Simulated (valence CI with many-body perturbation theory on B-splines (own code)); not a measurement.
# E1 transitions of No68+

Method: relativistic CI+MBPT: six valence electrons over a frozen Dirac-Fock core [Ar] 3d10, a basis of 9 s, 9 p, 8 d, 6 f, 3 g, 1 h functions for each j, with the one-electron correlation potential Σ1 (screened to all orders), the two-electron term Σ2, the three-electron term Σ3, Breit, model QED; selected single and double excitations, second order for the rest, scaled by the run's own slope (own B-spline code, finite nucleus).

The last digits are not significant, and no measured levels were compared; by estimate large intervals hold to a few tenths of a per cent, small ones and those within an open d or f shell to about a per cent. Among the levels kept, up to 680 cm⁻¹ of a level comes from second order outside the variational space, and about a tenth of that is noise between levels of different J, which matters for small intervals.

Lines 51 to 100 of 179 in falling wavelength, among levels below 836.55 eV, chosen from the strongest by gf and those to the six lowest levels. Wavelengths and rates use the calculated energies. Electric multipoles are in the length gauge with retardation, E1 and E2 with the static RPA response of the core. Weak lines are less certain than strong ones. Lines between different terms over intervals too small for the method are left out, as are lines whose strength nearly cancels. The highest levels of a list are the least certain.

Levels are named by their leading jj configuration (3d3/2^4 stands for four electrons in 3d with j = 3/2), which in mixed levels can hold well under half, so a name can repeat and another be missing. Letters in brackets count levels of one name in rising energy.

```tsv
λ vac (Å)	Upper	Lower	A (s⁻¹)	S (a.u.)
74.62	(4s^2 4p1/2 4p3/2^2 4d3/2) J=4	(4s^2 4p1/2^2 4d3/2 4d5/2) J=4	5.39e+06	9.94e-06
74.02	(4s^2 4p1/2 4p3/2^2 4d3/2) J=2 [c]	(4s^2 4p1/2^2 4p3/2 4f5/2) J=3	9.23e+06	9.24e-06
73.82	(4s^2 4p1/2 4p3/2^3) J=1	(4s^2 4p1/2^2 4p3/2 4d5/2) J=2	1.06e+07	6.34e-06
73.18	(4s^2 4p1/2 4p3/2^2 4d3/2) J=4	(4s^2 4p1/2^2 4d3/2 4d5/2) J=3	1.15e+07	2.01e-05
71.91	(4s^2 4p1/2 4p3/2^2 4d3/2) J=2 [b]	(4s^2 4p1/2^2 4d3/2 4d5/2) J=2	3.47e+06	3.18e-06
71.15	(4s^2 4p1/2 4p3/2^3) J=2	(4s^2 4p1/2^2 4p3/2 4d5/2) J=2	1.78e+07	1.59e-05
68.40	(4s 4p1/2^2 4p3/2^3) J=2	(4s^2 4p1/2 4p3/2^3) J=2	3.03e+10	2.39e-02
66.95	(4s^2 4p1/2 4p3/2^2 4d3/2) J=3 [b]	(4s^2 4p1/2^2 4d3/2 4d5/2) J=2	7.67e+05	7.95e-07
66.46	(4s^2 4p1/2 4p3/2^2 4d3/2) J=1 [b]	(4s^2 4p1/2^2 4d3/2 4d5/2) J=1	5.09e+06	2.21e-06
66.11	(4s 4p1/2^2 4p3/2^3) J=2	(4s^2 4p1/2 4p3/2^3) J=1	3.92e+10	2.79e-02
65.92	(4s^2 4p1/2 4p3/2^2 4d3/2) J=2 [c]	(4s^2 4p1/2^2 4d3/2 4d5/2) J=2	6.53e+06	4.62e-06
65.75	(4s^2 4p1/2 4p3/2^2 4d3/2) J=3 [b]	(4s^2 4p1/2^2 4d3/2 4d5/2) J=4	9.13e+05	8.97e-07
64.90	(4s^2 4p1/2 4p3/2^2 4d3/2) J=1 [b]	(4s^2 4p1/2^2 4d3/2 4d5/2) J=2	9.26e+06	3.75e-06
64.63	(4s^2 4p1/2 4p3/2^2 4d3/2) J=3 [b]	(4s^2 4p1/2^2 4d3/2 4d5/2) J=3	8.76e+06	8.16e-06
63.66	(4s^2 4p1/2 4p3/2^2 4d3/2) J=2 [c]	(4s^2 4p1/2^2 4d3/2 4d5/2) J=3	2.86e+06	1.82e-06
61.73	(4s 4p1/2^2 4p3/2^3) J=1	(4s^2 4p1/2 4p3/2^3) J=2	9.62e+10	3.35e-02
59.86	(4s 4p1/2^2 4p3/2^3) J=1	(4s^2 4p1/2 4p3/2^3) J=1	1.97e+10	6.26e-03
59.75	(4s 4p1/2^2 4p3/2^3) J=2	(4s^2 4p1/2^2 4d3/2^2) J=2	8.31e+06	4.38e-06
54.59	(4s 4p1/2^2 4p3/2^3) J=1	(4s^2 4p1/2^2 4d3/2^2) J=2	1.67e+07	4.02e-06
50.65	(4s^2 4p1/2 4p3/2^2 4d3/2) J=2 [a]	(4s^2 4p1/2 4p3/2^3) J=2	1.21e+10	3.89e-03
50.58	(4s^2 4p1/2 4p3/2^2 4d3/2) J=1 [a]	(4s^2 4p1/2 4p3/2^3) J=2	4.06e+10	7.77e-03
50.51	(4s^2 4p1/2^2 4d3/2 4d5/2) J=3	(4s^2 4p1/2^2 4p3/2 4d5/2) J=3	9.12e+09	4.06e-03
50.46	(4s^2 4p1/2^2 4d3/2 4d5/2) J=2	(4s^2 4p1/2^2 4p3/2 4d5/2) J=1	1.39e+10	4.40e-03
49.84	(4s^2 4p1/2^2 4d3/2 4d5/2) J=4	(4s^2 4p1/2^2 4p3/2 4d5/2) J=3	5.52e+09	3.04e-03
49.56	(4s^2 4p1/2^2 4d3/2 4d5/2) J=1	(4s^2 4p1/2^2 4p3/2 4d5/2) J=1	1.26e+10	2.26e-03
49.47	(4s^2 4p1/2^2 4p3/2 4d3/2) J=1	(4s^2 4p1/2^2 4p3/2^2) J=0	2.73e+10	4.89e-03
49.41	(4s^2 4p1/2 4p3/2^2 4d3/2) J=3 [a]	(4s^2 4p1/2 4p3/2^3) J=2	1.66e+10	6.92e-03
49.39	(4s^2 4p1/2 4p3/2^2 4d3/2) J=2 [a]	(4s^2 4p1/2 4p3/2^3) J=1	4.64e+09	1.38e-03
49.31	(4s^2 4p1/2 4p3/2^2 4d3/2) J=1 [a]	(4s^2 4p1/2 4p3/2^3) J=1	1.05e+10	1.86e-03
49.17	(4s^2 4p1/2^2 4d3/2 4d5/2) J=2	(4s^2 4p1/2^2 4p3/2 4d5/2) J=3	2.26e+10	6.64e-03
49.09	(4s^2 4p1/2 4p3/2^2 4d3/2) J=0	(4s^2 4p1/2 4p3/2^3) J=1	8.15e+10	4.76e-03
48.25	(4s^2 4p1/2^2 4d3/2^2) J=2	(4s^2 4p1/2^2 4p3/2 4d3/2) J=3	3.24e+10	9.00e-03
48.19	(4s^2 4p1/2^2 4d3/2^2) J=2	(4s^2 4p1/2^2 4p3/2 4d3/2) J=1	3.85e+10	1.06e-02
47.98	(4s^2 4p1/2^2 4p3/2 4d3/2) J=2	(4s^2 4p1/2^2 4p3/2^2) J=2	4.05e+10	1.10e-02
47.51	(4s^2 4p1/2^2 4d3/2 4d5/2) J=3	(4s^2 4p1/2^2 4p3/2 4d5/2) J=2	2.70e+10	1.00e-02
47.04	(4s^2 4p1/2^2 4d3/2^2) J=2	(4s^2 4p1/2^2 4p3/2 4d3/2) J=2	4.35e+10	1.12e-02
46.84	(4s^2 4p1/2^2 4p3/2 4d3/2) J=1	(4s^2 4p1/2^2 4p3/2^2) J=2	6.79e+10	1.03e-02
46.78	(4s^2 4p1/2^2 4p3/2 4d3/2) J=3	(4s^2 4p1/2^2 4p3/2^2) J=2	1.18e+10	4.16e-03
46.65	(4s^2 4p1/2 4p3/2^2 4d3/2) J=2 [b]	(4s^2 4p1/2 4p3/2^3) J=2	1.42e+10	3.55e-03
46.33	(4s^2 4p1/2^2 4d3/2 4d5/2) J=2	(4s^2 4p1/2^2 4p3/2 4d5/2) J=2	1.21e+09	2.98e-04
46.18	(4s^2 4p1/2^2 4d3/2 4d5/2) J=3	(4s^2 4p1/2^2 4p3/2 4d5/2) J=4	2.47e+10	8.41e-03
45.69	(4s^2 4p1/2 4p3/2^2 4d3/2) J=1 [a]	(4s^2 4p1/2^2 4d3/2^2) J=2	7.39e+06	1.04e-06
45.64	(4s^2 4p1/2^2 4p3/2 4f5/2) J=2	(4s^2 4p1/2^2 4p3/2 4d5/2) J=1	5.28e+09	1.24e-03
45.62	(4s^2 4p1/2^2 4d3/2 4d5/2) J=4	(4s^2 4p1/2^2 4p3/2 4d5/2) J=4	6.59e+10	2.78e-02
45.57	(4s^2 4p1/2 4p3/2^2 4d3/2) J=2 [b]	(4s^2 4p1/2 4p3/2^3) J=1	3.89e+09	9.10e-04
45.57	(4s^2 4p1/2^2 4d3/2 4d5/2) J=1	(4s^2 4p1/2^2 4p3/2 4d5/2) J=2	4.72e+10	6.61e-03
45.53	(4s^2 4p1/2^2 4d3/2^2) J=0	(4s^2 4p1/2^2 4p3/2 4d3/2) J=1	1.45e+11	6.77e-03
45.46	(4s^2 4p1/2^2 4p3/2 4f5/2) J=3	(4s^2 4p1/2^2 4p3/2 4d5/2) J=3	1.74e+10	5.66e-03
45.22	(4s^2 4p1/2^2 4p3/2 4f5/2) J=1	(4s^2 4p1/2^2 4p3/2 4d5/2) J=1	1.14e+10	1.56e-03
44.72	(4s^2 4p1/2 4p3/2^3) J=1	(4s^2 4p1/2^2 4p3/2 4d3/2) J=1	9.81e+05	1.30e-07
```

The run behind this took 12 min on one thread of Intel Xeon at 2.3 GHz. The host was shared, so the time is rough.
